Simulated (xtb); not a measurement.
AlCl₂ (SMILES [Cl][Al][Cl]), doublet, at a GFN2-xTB geometry (such geometries of metal compounds can be far from the true shape) (the spin is typed, not shown lowest); xtb with GFN2-xTB with ALPB(water).

This input is right and runs as meant.

The xtb input:
```
$ xtb mol.xyz --gfn 2 --chrg 0 --uhf 1 --alpb water --json

# file mol.xyz
3

Al     0.42790656    -0.01574826     0.46996358
Cl     1.19006944     0.33144322    -1.40132717
Cl    -1.51729210    -0.31940043     1.04194326
```

It converges to -10.25672 Eh.

Edit:
```diff
-$ xtb mol.xyz --gfn 2 --chrg 0 --uhf 1 --alpb water --json
+$ xtb mol.xyz --gfn 2 --chrg 0 --uhf 2 --alpb water --json
```

**Question.** What does the program do after this edit?

**Answer.** --uhf was given the multiplicity, not the number of unpaired electrons. The program accepts it and gives the same energy as the correct input, -10.25672 Eh, so here the slip does no harm.

Edit:
```diff
-$ xtb mol.xyz --gfn 2 --chrg 0 --uhf 1 --alpb water --json
+$ xtb mol.xyz --gfn 2 --chrg 1 --uhf 1 --alpb water --json
```

**Question.** Predict the outcome of the edited job.

**Answer.** The charge was typed as 1. The run ends without an error, but with the wrong result: -9.87102 Eh against -10.25672 Eh for the correct input (242.0 kcal/mol). Signs: gap 2.06 eV in place of 3.18 eV; gradient norm 0.071 Eh/bohr in place of 0.003 Eh/bohr.

Edit:
```diff
-Al     0.42790656    -0.01574826     0.46996358
-Cl     1.19006944     0.33144322    -1.40132717
-Cl    -1.51729210    -0.31940043     1.04194326
+Al    0.80862621   -0.02975990    0.88810245
+Cl    2.24890531    0.62633691   -2.64812456
+Cl   -2.86726652   -0.60357934    1.96898740
```

**Question.** What does the program do after this edit?

**Answer.** Coordinates in bohr were typed where the program reads ångström. The run ends without an error, but with the wrong result: -10.01962 Eh against -10.25672 Eh for the correct input (148.8 kcal/mol). Signs: gap 1.28 eV in place of 3.18 eV; gradient norm 0.022 Eh/bohr in place of 0.003 Eh/bohr.

Edit:
```diff
-$ xtb mol.xyz --gfn 2 --chrg 0 --uhf 1 --alpb water --json
+$ xtb mol.xyz --gfn 2 --chrg 0 --uhf 1 --alpb water --iterations 3 --json
```

**Question.** What happens when this is run?

**Answer.** --iterations 3 is too few SCF cycles. The run doesn't converge: `-1- scf: Self consistent charge iterator did not converge`.
